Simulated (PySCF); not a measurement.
Constitutional and geometric isomers with formula H6OSi3. All species are isolated molecules in the gas phase. One relaxed conformer stands for each flexible species; it need not be the lowest. Strings in code marks are SMILES.

The four lowest singlet excitations (Tamm–Dancoff). Computed with PBE-D3(BJ)/def2-TZVP // r2SCAN-D4/def2-TZVP run with PySCF 2.14.0. Excitations are Tamm–Dancoff values on a coarser integration grid. The basis has no diffuse functions, so Rydberg states are missing or too high.

```json
[
 {"state": "S1", "energy (eV)": "3.79", "wavelength (nm)": "327", "oscillator strength": "0.008"},
 {"state": "S2", "energy (eV)": "4.02", "wavelength (nm)": "308", "oscillator strength": "0.220"},
 {"state": "S3", "energy (eV)": "4.46", "wavelength (nm)": "278", "oscillator strength": "0.025"},
 {"state": "S4", "energy (eV)": "4.83", "wavelength (nm)": "256", "oscillator strength": "0.001"}
]
```

Task: Which member gives these states?
(A) `[SiH3][Si@@H]1O[SiH2]1`
(B) `O/[SiH]=[SiH]/[SiH3]` (H–O–Si–Si torsion 22°)
(C) `O1[SiH2][SiH2][SiH2]1`
(D) `O[Si](=[SiH2])[SiH3]` (H–O–Si–Si torsion 29°)

Result: B, `O/[SiH]=[SiH]/[SiH3]` (H–O–Si–Si torsion 22°)
